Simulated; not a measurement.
Species: La+. Configuration: [Xe] 5d2.

All-electron calculation, scalar-relativistic Kohn-Sham, LDA (Slater exchange, VWN5 correlation), spin-polarised, spherical densities, point nucleus; open shells are filled with parallel spins first (spin-orbit coupling, left out, can overturn this in heavy ions). Program: a radial shooting solver on a logarithmic mesh with Libxc functionals.

Energy parts (hartree):
part                       energy
total                  -8486.6815
kinetic                 8975.0393
electron-nucleus      -20536.8169
Hartree                 3271.7369
exchange-correlation    -196.6407

Orbitals (lengths in bohr, moments of r in powers of bohr; r(max) is where P^2 peaks):
| orbital | occ. | eigenvalue (hartree) | <r^2> | r(max) |
|---|---|---|---|---|
| 1s up | 1 | -1422.787 | 0.0008550 | 0.01609 |
| 1s down | 1 | -1422.787 | 0.0008550 | 0.01609 |
| 2s up | 1 | -226.6484 | 0.01364 | 0.09102 |
| 2s down | 1 | -226.6465 | 0.01364 | 0.09102 |
| 2p up | 3 | -203.2526 | 0.01085 | 0.07314 |
| 2p down | 3 | -203.2512 | 0.01085 | 0.07314 |
| 3s up | 1 | -48.56926 | 0.09318 | 0.2607 |
| 3s down | 1 | -48.56810 | 0.09318 | 0.2607 |
| 3p up | 3 | -41.09777 | 0.09316 | 0.2550 |
| 3p down | 3 | -41.09654 | 0.09315 | 0.2550 |
| 3d up | 5 | -30.33408 | 0.07981 | 0.2100 |
| 3d down | 5 | -30.33244 | 0.07981 | 0.2100 |
| 4s up | 1 | -9.90684 | 0.4835 | 0.6082 |
| 4s down | 1 | -9.90389 | 0.4835 | 0.6083 |
| 4p up | 3 | -7.47489 | 0.5470 | 0.6353 |
| 4p down | 3 | -7.47202 | 0.5470 | 0.6354 |
| 4d up | 5 | -3.95524 | 0.6848 | 0.6718 |
| 4d down | 5 | -3.95200 | 0.6841 | 0.6718 |
| 5s up | 1 | -1.58648 | 2.744 | 1.407 |
| 5s down | 1 | -1.56659 | 2.715 | 1.403 |
| 5p up | 3 | -0.98359 | 3.755 | 1.591 |
| 5p down | 3 | -0.95715 | 3.700 | 1.583 |
| 5d up | 2 | -0.28445 | 9.705 | 2.265 |
| 5d down | 0 | -0.24880 | 10.12 | 2.241 |

The highest occupied level is 5d up at -7.740 eV. For comparison, the ionisation energy in NIST's Atomic Spectra Database is 11.185 eV (measured). In exact Kohn-Sham theory the highest level is minus the ionisation energy, but local and semilocal functionals leave it too shallow, through self-interaction and a potential that decays too fast; potentials with the right tail come closer. Spin moment in Bohr magnetons: 2. The density falls to 0.001 e/bohr^3 at r = 4.41 bohr. Summed over all electrons, <r^2> = 59.96 bohr^2, which gives a Langevin (diamagnetic) susceptibility term of -47.5 x 10^-6 cm^3/mol.

The run behind this took 0.35 s on one thread (processor not recorded).
